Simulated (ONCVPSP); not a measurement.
Am (Z = 95) ONCV: all-electron and pseudo phase curves

ONCVPSP 4.0.1 input, shortened (lines: element, Z, core and valence counts, functional; n l f; lmax; l rc ep ncon nbas qcut; lloc lpopt rc5 dvloc0; l nproj debl; icmod fcfact rcfact), PBE, scalar-relativistic:

```
  Am 95.00   13    5        4      upf
    1    0    2.00
    2    0    2.00
    2    1    6.00
    3    0    2.00
    3    1    6.00
    3    2   10.00
    4    0    2.00
    4    1    6.00
    4    2   10.00
    4    3   14.00
    5    0    2.00
    5    1    6.00
    5    2   10.00
    5    3    7.00
    6    0    2.00
    6    1    6.00
    7    0    1.00
    7    1    1.00
    3
    0    2.30    0.00    4    8    6.40
    1    3.35    0.00    4    8    4.70
    2    2.50    0.23    3    7    4.40
    3    1.20    0.00    4    7   10.00
    4    5    0.85    4.00
    0    2    3.60
    1    2    2.70
    2    2    1.70
    3    2    1.80
    1    0.55    0.00
```

In the d channel the program set the typed energies aside and used 0.050, 1.750 Ha.

The phase is arctan(r·R′/R) of the radial function R(r), unwrapped; energies in Ha, scanned from -3 to 5 Ha. A pole is an energy at which the radial function vanishes at the test radius. The pseudo phase is shifted by a multiple of π to meet the all-electron one at the reference energy, and phase errors are pseudo minus all-electron; the curves can meet again beyond the range given. Levels narrower than the energy grid can be missing from the lists of poles. Where the grid stepped over a known ghost or core level, its pole and its step of π were put in at the level’s energy.

```tsv
channel	radius (bohr)	reference energy (Ha)	poles, all-electron	poles, pseudo	unbroken range about the reference energy with phases within 0.05 rad	phase error 1 Ha above the reference energy (rad)
s	2.34	-0.18	-1.75, 3.26	-1.75, 3.04, 4.45	below 3.5	-0.002
p	3.39	-0.06	-0.86, 1.29, 4.49	-0.86, 1.27, 3.50	below 2.0	-0.002
d	2.54	0.05	0.89	-1.26, 0.89	above -1.2	-0.000
f	1.22	-0.15	2.75	2.75	the whole range	-0.000
```

Note: ghosts flagged at negative energy: s at -558.4 eV, p at -230.2 eV, d at -34.3 eV; GHOST(+) flagged for s at 110.8 eV. A true bound ghost makes a file unfit for plane-wave use.

Phases in the p channel:

| E (Ha) | all-electron | pseudo |
| --- | --- | --- |
| -2.98 | 1.425 | 1.425 |
| -2.54 | 1.408 | 1.408 |
| -2.10 | 1.385 | 1.385 |
| -1.66 | 1.346 | 1.346 |
| -1.22 | 1.247 | 1.247 |
| -0.78 | -1.717 | -1.717 |
| -0.34 | -2.021 | -2.021 |
| 0.10 | -3.232 | -3.232 |
| 0.54 | -4.429 | -4.430 |
| 0.98 | -4.638 | -4.641 |
| 1.42 | -4.738 | -4.744 |
| 1.86 | -4.836 | -4.861 |
| 2.30 | -5.073 | -5.435 |
| 2.74 | -7.069 | -7.605 |
| 3.18 | -7.657 | -7.791 |
| 3.62 | -7.765 | -7.878 |
| 4.06 | -7.818 | -8.011 |
| 4.50 | -7.855 | -10.085 |
| 4.94 | -7.890 | -10.850 |

The phases are scanned on a grid, which can step over a narrow ghost, so a range of agreement may be shorter than given.

Time and hardware: the ONCVPSP run behind this took 9.4 s of wall time on one thread (processor not recorded).
